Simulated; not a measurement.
The numbers below are computed, except where a source is named.
Rn2+, 84 electrons, occupied as [Hg] 6p4.

Level of theory: Dirac Kohn-Sham, PBE, spin-unpolarised, spherical densities, point nucleus; open shells are shared between the two j in proportion to 2j + 1 (a radial shooting solver on a logarithmic mesh with Libxc functionals).

Energy parts (eV):
part                       energy
total                  -642736.87
kinetic                 763015.34
electron-nucleus      -1637309.92
Hartree                 243088.92
exchange-correlation    -11531.22

Orbitals (lengths in bohr, moments of r in powers of bohr; r(max) is where P^2 peaks; r(90%) holds 90 % of the orbital's charge):
orbital     occ.  eigenvalue (eV)       <r^4>    r(max)   <1/r>  r(90%)  small-component weight
1s1/2          2        -98475.64   2.778e-07  0.009112   109.5  0.0277                1.09e-01
2s1/2          2        -17930.07  0.00003899   0.05362   27.30  0.0984                2.54e-02
2p1/2          2        -17246.88  0.00002274   0.03889   27.21  0.0857                2.55e-02
2p3/2          4        -14495.14  0.00003892   0.04708   21.08  0.0982                2.21e-02
3s1/2          2        -4411.497    0.001397    0.1510   9.983   0.240                8.62e-03
3p1/2          2        -4102.689    0.001201    0.1403   9.884   0.231                8.56e-03
3p3/2          4        -3480.280    0.001780    0.1568   8.273   0.255                7.57e-03
3d3/2          4        -2981.132    0.001149    0.1213   8.175   0.229                7.46e-03
3d5/2          6        -2850.890    0.001290    0.1257   7.830   0.236                7.20e-03
4s1/2          2        -1066.718     0.02962    0.3379   4.257   0.511                3.03e-03
4p1/2          2        -930.7957     0.03080    0.3347   4.145   0.517                2.93e-03
4p3/2          4        -774.3495     0.04452    0.3674   3.590   0.567                2.55e-03
4d3/2          4        -555.0260     0.04927    0.3569   3.400   0.583                2.34e-03
4d5/2          6        -525.8935     0.05479    0.3666   3.279   0.599                2.25e-03
4f5/2          6        -239.6357     0.07011    0.3187   2.975   0.635                1.90e-03
4f7/2          8        -232.5948     0.07406    0.3230   2.929   0.643                1.86e-03
5s1/2          2        -220.7107      0.6227    0.7207   1.822    1.09                8.83e-04
5p1/2          2        -171.5265      0.7954    0.7491   1.705    1.16                7.93e-04
5p3/2          4        -138.8191       1.182    0.8228   1.502    1.28                6.69e-04
5d3/2          4         -68.4394       2.550    0.9203   1.251    1.56                4.84e-04
5d5/2          6         -63.9977       2.907    0.9470   1.207    1.61                4.57e-04
6s1/2          2         -40.3667       19.48     1.631  0.7216    2.59                1.81e-04
6p1/2    1.33333         -28.1492       35.16     1.832  0.6212    3.00                1.35e-04
6p3/2    2.66667         -23.7617       54.46     2.045  0.5482    3.35                1.09e-04

The highest occupied level is 6p3/2 at -23.762 eV. For comparison, the ionisation energy in NIST's Atomic Spectra Database is 29 eV (semi-empirical). In exact Kohn-Sham theory the highest level is minus the ionisation energy, but local and semilocal functionals leave it too shallow, through self-interaction and a potential that decays too fast; potentials with the right tail come closer. Summed over all electrons, <r^2> = 55.93 bohr^2, which gives a Langevin (diamagnetic) susceptibility term of -44.3 x 10^-6 cm^3/mol. The density falls to 0.001 e/bohr^3 at r = 4.02 bohr.

Beside tabulated values, note that spin-unpolarised runs miss the spin-polarisation part of the exchange energy of open shells.

The calculation behind this took 0.18 s of wall time on one thread (processor not recorded).
